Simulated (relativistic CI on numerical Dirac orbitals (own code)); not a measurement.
## Cm: q coefficients and field-shift factors

Calculated at this level of theory: Dirac-Coulomb-Breit CI, orbitals from a KLI potential per configuration, valence Slater integrals scaled by 0.85, P86 correlation energy added to each configuration, derivatives by finite differences, QED left out (own radial code, finite nucleus).

Configuration list (outside the closed core [Rn] 7s2): 5f7.6d, 5f8. The list is cut by size and lacks configurations that can hold low levels.

With x = (α/α₀)² − 1 an excitation energy changes as ω = ω₀ + qx; K = 2q/ω₀ is the relative enhancement. Terms are leading LS components, so labels can repeat. The field-shift factor is F = δν/δ⟨r²⟩ for the transition from the lowest level.

Lowest level 5f7.6d 9D°_2.

```tsv
Level	ω₀ (cm⁻¹)	q (cm⁻¹)	F (GHz/fm²)
5f7.6d 9D°_3	250.5	-248.8	0.595
5f7.6d 9D°_4	692.3	-420.7	1.65
5f7.6d 9D°_5	1496.8	-277.2	3.72
5f7.6d 9D°_6	2965.7	283.9	8.41
5f7.6d 7D°_4	10117.9	-2068	8.65
5f7.6d 7D°_3	10512.7	-1439	9.78
5f7.6d 7D°_2	10781.1	-1373	10.6
5f7.6d 7D°_5	10794.8	-28.97	7.68
5f7.6d 7D°_1	11200.2	-602.4	11.3
5f8 7F_6	12968.7	51020	-81.2
5f8 7F_4	16771.1	50570	-79.7
5f8 7F_5	16817.6	54820	-79.4
5f7.6d 7D°_4	18603.0	-11930	3.05
```

For a near-neutral ion this model can misplace configurations by up to about 10,000 cm⁻¹ (more where the count of f electrons changes) and terms by 10 to 25 % of their spread. Rates follow the energies as ν³ (E1, M1) or ν⁵ (E2), so they and the lifetimes can be off by large factors. The fine structure of a lone outer electron comes out too small, for d and f at times inverted, and misplaced configurations move strength between like terms.

Which transition from the lowest level has the largest |K|?

5f8 7F_6 at 12968.7 cm⁻¹, K = 7.87.
